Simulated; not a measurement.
ClIn, charge +1, doublet, geometry from GFN2-xTB (such geometries of metal compounds can be far from the true shape) (a state made from the parent by changing its charge; the spin is typed, not shown lowest) (core potentials on In).

Here is a job for the program.
Input:
```yaml
crystal:
  periodic: [false, false, false]
  atoms:
    - {symbol: In, position_ang: [-0.00000000, -0.00000000, -0.64646640]}
    - {symbol: Cl, position_ang: [0.00000000, 0.00000000, 1.86334432]}
basis:
  gaussian:
    orbitals: def2-TZVP
hamiltonian:
  xc: {name: BHLYP}
total_charge: 1
magnetization: {spin_polarized: true, initial_magnetization: 1}
accuracy: high
```

Problem. What is the computed total energy (BHLYP/def2-TZVP run with an electronic-structure code)?

Solution. -650.005551 Ha

Problem. Estimate the <S^2> that BHLYP/def2-TZVP returns for this input.

Solution. 0.770

Problem. Predict the number of basis functions from BHLYP/def2-TZVP.

Solution. 87
